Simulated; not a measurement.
`[SiH3]CC[SeH]` + `CS[Si]O` → `CS[Si]O[SiH3]` + `CC[SeH]`  (ligand exchange at the Si–C bond)

Computed with an electronic-structure code on PBE0-D4/def2-TZVP structures; ΔE is electronic, products minus reactants. CCSD(T)/CBS is the MP2 limit (def2-TZVPP, def2-QZVPP) plus CCSD(T) − MP2 in def2-TZVPP, frozen cores. This one scheme is used for every species. DFT in def2-TZVPP. For Se outer-core shells are correlated without core-valence functions, which leaves a few kJ/mol of doubt a bond. Scalar relativity is left out up to krypton. Each species was taken in one conformer, which may not be the lowest.

`[SiH3]CC[SeH]`:

Cartesian coordinates in Å:
```
Si 0.153 1.691 0.611
C 0.540 -0.098 0.169
C -0.527 -0.727 -0.704
Se -0.145 -2.570 -1.260
H -1.134 1.771 1.355
H 1.233 2.263 1.459
H 0.028 2.508 -0.627
H 1.512 -0.135 -0.332
H 0.654 -0.664 1.100
H -1.504 -0.726 -0.221
H -0.633 -0.194 -1.651
H -0.175 -3.120 0.102
```

`CS[Si]O`:

Cartesian coordinates in Å:
```
C 1.092 -1.048 -0.334
S -0.545 -0.556 0.272
Si -0.401 1.569 0.007
O -1.880 2.057 0.550
H 0.972 -1.719 -1.182
H 1.629 -1.560 0.463
H 1.664 -0.171 -0.647
H -2.532 1.429 0.872
```

`CS[Si]O[SiH3]`:

Z-matrix (Å, degrees):
```
C
S 1 1.812
H 1 1.089 2 108.7
H 1 1.088 2 110.3 3 -120.5
H 1 1.089 2 108.6 3 119.0
Si 2 2.139 1 108.5 3 119.6
O 6 1.654 2 101.9 1 -0.0
Si 7 1.647 6 140.1 2 -179.8
H 8 1.483 7 108.6 6 119.5
H 8 1.483 7 108.6 6 -121.2
H 8 1.486 7 110.4 6 -0.9
```

`CC[SeH]`:

Cartesian coordinates in Å:
```
C -0.863 -0.469 -0.040
C 0.311 0.274 0.557
Se 1.956 0.142 -0.497
H -1.736 -0.391 0.615
H -0.630 -1.526 -0.179
H -1.137 -0.057 -1.014
H 0.594 -0.140 1.527
H 0.094 1.332 0.705
H 1.411 0.835 -1.673
```

| level | ΔE (kJ/mol) | difference from CCSD(T)/CBS |
| --- | --- | --- |
| PBE-D4 | -87.4 | 13.1 |
| r2SCAN-D4 | -98.9 | 1.6 |
| PBE0-D4 | -92.1 | 8.4 |
| ωB97X-V | -99.4 | 1.1 |
| ωB97M-V | -98.4 | 2.1 |
| B2PLYP | -105.6 | -5.1 |
| PBE | -86.7 | 13.8 |
| PBE0 | -91.4 | 9.1 |
| HF/def2-TZVPP | -121.9 | -21.4 |
| SCS-MP2/def2-TZVPP | -106.7 | -6.2 |
| CCSD/def2-TZVPP | -104.2 | -3.7 |
| CCSD(T)/def2-TZVPP | -101.7 | -1.2 |
| MP2/def2-QZVPP | -101.6 | -1.1 |
| HF/CBS(def2) | -123.8 | -23.3 |
| MP2/CBS(def2) | -100.6 | -0.1 |
| CCSD/CBS(def2) | -103.0 | -2.5 |
| CCSD(T)/CBS | -100.5 | 0 |

Largest T1 diagnostic among the species: 0.014.

In def2-TZVPP, CCSD(T) changes the Hartree–Fock value by +20.2 kJ/mol (the triples alone add +2.5 kJ/mol) and MP2 changes it by +20.2 kJ/mol. From PBE to PBE0 (25 % exact exchange), in def2-TZVPP and without D4, ΔE moves by −4.6 kJ/mol.

CCSD(T)/CBS has its own doubt, a few kJ/mol and more with outer-core shells, so smaller differences from it don't rank the levels.

Wall-clock times of runs on species here (8 to 12 atoms): PBE-D4/def2-TZVPP single point (4 runs), 2 to 3.4 s each; r2SCAN-D4/def2-TZVPP single point (4 runs), 3.4 to 7 s each; B97M-V/def2-TZVPP single point (2 runs), 6 to 15 s each; MP2/def2-QZVPP single point (3 runs), 20 to 30 s each; PBE0-D4/def2-TZVP relaxation (4 runs), 21 to 48 s each; PBE0-D4/def2-TZVP vibrational analysis (2 runs), 2.1 to 2.3 min each. They ran on 2 to 4 threads of various AMD EPYC, Arm Neoverse and Intel Xeon processors (where recorded). Some hosts were shared with other jobs. The program was a development build.
